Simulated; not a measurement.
Values are calculated unless marked as measured or tabulated.
All-electron atom: Md3+ in [Rn] 5f12. Level of theory: scalar-relativistic Kohn-Sham, exchange-only LDA, spin-polarised, spherical densities, finite nucleus; open shells are filled with parallel spins first (spin-orbit coupling, left out, can overturn this in heavy ions); Fermi nuclear charge, rms radius 5.89 fm (estimated from 0.836 A^(1/3) + 0.57 fm) (a radial shooting solver on a logarithmic mesh with Libxc functionals).

Radial electron density D(r) = 4 pi r^2 rho(r):

r (bohr)  D(r) (e/bohr)   spin D(r)
0.00248           92.65  -0.0000516
0.003308          115.3  -0.0000601
0.004447          136.1  -0.0000644
0.005931          148.8  -0.0000619
0.007975          149.7  -0.0000558
0.01064           139.9  -0.0000626
0.01419           130.7   -0.000118
0.01907           140.1   -0.000280
0.02544           172.9   -0.000570
0.0342            202.8   -0.000828
0.04562           192.0    0.000407
0.06133           163.2      0.0114
0.0818            178.8      0.0601
0.11              198.9       0.210
0.1467            152.4       0.472
0.1972            132.6       0.655
0.263             149.0       0.402
0.3536            94.60    -0.00331
0.4717            55.00       0.509
0.6341            52.11        1.85
0.8458            35.70        2.34
1.137             20.47        1.58
1.517             10.85       0.649
2.039             3.634       0.144
2.72             0.6504      0.0159
3.656           0.04670    0.000573
4.877          0.001296    6.63e-07

D(r) has 5 maxima, at r = 0.00702, 0.0368, 0.105, 0.251, 0.558 bohr, and minima at 0.0148, 0.0649, 0.182, 0.519 bohr, inside which lie 1.80, 10.67, 30.35, 63.85 electrons.

The calculation behind this took 0.33 s of wall time on one thread (processor not recorded).
